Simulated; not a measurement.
Results of a calculation; reference values are marked as such.
The radium ion Ra+, 87 electrons, occupied as [Rn] 7s1 (the NIST ground configuration). Level of theory: scalar-relativistic Kohn-Sham, exchange-only r2SCAN, spin-polarised, spherical densities, finite nucleus; open shells are filled with parallel spins first (spin-orbit coupling, left out, can overturn this in heavy ions); meta-GGA in the generalised Kohn-Sham scheme; Fermi nuclear charge, rms radius 5.7211 fm (a radial shooting solver on a logarithmic mesh with Libxc functionals).

Radial electron density D(r) = 4 pi r^2 rho(r):

| r (bohr) | D(r) (e/bohr) | spin D(r) |
|---|---|---|
| 0.002062 | 44.08 | 0.000799 |
| 0.002419 | 52.85 | 0.000941 |
| 0.002839 | 62.66 | 0.00109 |
| 0.003332 | 73.33 | 0.00123 |
| 0.00391 | 84.52 | 0.00137 |
| 0.004588 | 95.73 | 0.00146 |
| 0.005384 | 106.2 | 0.00150 |
| 0.006319 | 115.2 | 0.00146 |
| 0.007474 | 122.0 | 0.00131 |
| 0.008771 | 125.2 | 0.00104 |
| 0.01029 | 124.8 | 0.000654 |
| 0.01208 | 121.4 | 0.000201 |
| 0.01418 | 116.2 | -0.000234 |
| 0.01663 | 111.7 | -0.000520 |
| 0.01952 | 110.9 | -0.000509 |
| 0.02291 | 116.3 | -0.0000887 |
| 0.02688 | 128.6 | 0.000728 |
| 0.03155 | 145.6 | 0.00172 |
| 0.03702 | 161.8 | 0.00245 |
| 0.04379 | 170.5 | 0.00240 |
| 0.05139 | 166.4 | 0.00141 |
| 0.06031 | 152.6 | 0.0000106 |
| 0.07077 | 138.4 | -0.000657 |
| 0.08305 | 134.7 | 0.000402 |
| 0.09746 | 145.1 | 0.00280 |
| 0.1144 | 159.5 | 0.00441 |
| 0.1342 | 160.7 | 0.00325 |
| 0.1575 | 141.0 | 0.000432 |
| 0.1848 | 112.2 | 0.000106 |
| 0.2187 | 96.05 | 0.00459 |
| 0.2566 | 102.4 | 0.00831 |
| 0.3011 | 113.6 | 0.00502 |
| 0.3534 | 108.4 | -0.00132 |
| 0.4147 | 84.27 | 0.00145 |
| 0.4866 | 56.97 | 0.0148 |
| 0.5711 | 40.59 | 0.0215 |
| 0.6701 | 34.95 | 0.00807 |
| 0.7864 | 31.48 | -0.00852 |
| 0.9229 | 25.13 | 0.00226 |
| 1.083 | 17.55 | 0.0394 |
| 1.281 | 11.66 | 0.0622 |
| 1.503 | 8.672 | 0.0346 |
| 1.764 | 6.848 | -0.0161 |
| 2.07 | 5.060 | -0.0280 |
| 2.43 | 3.239 | 0.0353 |
| 2.851 | 1.786 | 0.152 |
| 3.346 | 0.9223 | 0.267 |
| 3.926 | 0.5224 | 0.321 |
| 4.608 | 0.3363 | 0.290 |
| 5.407 | 0.2067 | 0.199 |
| 6.396 | 0.09911 | 0.0983 |
| 7.506 | 0.03621 | 0.0361 |
| 8.809 | 0.009285 | 0.00928 |
| 10.34 | 0.001604 | 0.00160 |
| 12.13 | 0.0001791 | 0.000179 |

D(r) has 4 maxima, at r = 0.00935, 0.0452, 0.126, 0.313 bohr, and minima at 0.0185, 0.0798, 0.224 bohr, inside which lie 1.85, 10.90, 30.08 electrons.

Run time: the run behind this took 0.23 s (wall time) on one thread (processor not recorded).
